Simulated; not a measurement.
Reaction (redistribution): `BN([SiH3])[SiH3]` + `[CH3][InH][O][SiH3]` → `BN([SiH3])[SiH2]C` + `[SiH3][O][InH2]`

Computed with an electronic-structure code on PBE0-D4/def2-TZVP structures; ΔE is electronic, products minus reactants. CCSD(T)/CBS adds triple-zeta CCSD(T) − MP2 to the extrapolated MP2 energy (def2 sets, frozen cores). def2 core potentials past Kr. For In outer-core shells are correlated without core-valence functions, which leaves a few kJ/mol of doubt a bond. One conformer a species, not always the lowest.

| species | CCSD/def2-TZVPP energy (Eh) |
| --- | --- |
| `BN([SiH3])[SiH3]` | -662.40768 |
| `[CH3][InH][O][SiH3]` | -595.92926 |
| `BN([SiH3])[SiH2]C` | -701.65827 |
| `[SiH3][O][InH2]` | -556.68542 |

Work out ΔE.

ΔE = (-701.65827) + (-556.68542) − (-662.40768) − (-595.92926) = -0.00675 Eh = -17.7 kJ/mol. CCSD(T)/CBS gives -16.6 kJ/mol.

Largest T1 diagnostic among the species: 0.015.

Leaving LDA and LC-ωPBE aside and taking each functional with its dispersion term where it has one, the values, not all of them listed here, spread over 16.5 kJ/mol, from B97M-V to B2PLYP. LDA lies −7.2 kJ/mol from PBE without D4. In def2-TZVPP, CCSD(T) changes the Hartree–Fock value by +6.2 kJ/mol (the triples alone add +0.8 kJ/mol) and MP2 changes it by +9.6 kJ/mol. From BLYP to BHLYP (50 % exact exchange), in def2-TZVPP and without D4, ΔE moves by −5.9 kJ/mol.

Wall times of runs on species here (8 to 15 atoms): PBE0-D4/def2-TZVPP single point (4 runs), 3 to 6.5 s each on 2 to 4 threads, plus one NVIDIA H100 GPU for one of the runs; PBE0-D4/def2-TZVP vibrational analysis (4 runs), 71 s to 3.5 min each on 2 to 4 threads, plus one NVIDIA H100 GPU for 2 of the runs. They ran on AMD EPYC 7R13 or Arm Neoverse N1 (where recorded). Some hosts and some GPUs were shared, and the program was a development build.
